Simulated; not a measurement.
Reactions of CH$_{7}$BSSi (`C[SiH2]BS`).

Calculated with an electronic-structure code (gas phase, PBE0-D4/def2-TZVP geometries, no zero-point term in ΔE). CCSD(T)/CBS is the MP2 limit (def2-TZVPP, def2-QZVPP) plus CCSD(T) − MP2 in def2-TZVPP, frozen cores. This one scheme is used for every species. Functionals use def2-TZVPP. For Ge outer-core shells are correlated without core-valence functions, which leaves a few kJ/mol of doubt a bond. Scalar relativity is left out up to krypton. Each species was taken in one conformer, which may not be the lowest.

```tsv
reaction	ωB97X-V (eV)	CCSD(T)/CBS(def2) (eV)
`C[SiH2]BS` → `CBS[SiH3]`	-0.71	-0.72
`C[SiH2]BS` → `B[SiH](C)S`	0.52	0.53
`C[SiH2]BS` + `[OH][GeH3]` → `C[SiH2][O][GeH3]` + `BS`	-1.26	-1.27
`C[SiH2]BS` + `CCF` → `FCCBS` + `C[SiH3]`	-0.13	-0.11
`C[SiH2]BS` → `CB([SiH3])S`	-0.06	-0.04
`C[SiH2]BS` → `BS` + `C[SiH]`	2.40	2.31
`C[SiH2]BS` + `CF` → `FC[SiH2]BS` + CH₄	0.14	0.17
`C[SiH2]BS` → `B[SiH2]CS`	1.76	1.79
`C[SiH2]BS` → `[SiH3]CBS`	-0.28	-0.28
`C[SiH2]BS` + `O[SiH3]` → `C[SiH2]BO[SiH3]` + H₂S	-0.29	-0.25
```

Largest T1 diagnostic: 0.015, for `BS`.

Wall times of runs on species here (3 to 14 atoms): PBE0-D4/def2-TZVPP single point (19 runs), 0.25 to 8.5 s each; CCSD(T)/def2-TZVPP single point (19 runs), 0.3 s to 13 min each. They ran on 2 to 4 threads of various AMD EPYC, Arm Neoverse and Intel Xeon processors (where recorded). Some hosts were shared with other jobs. The program was a development build.
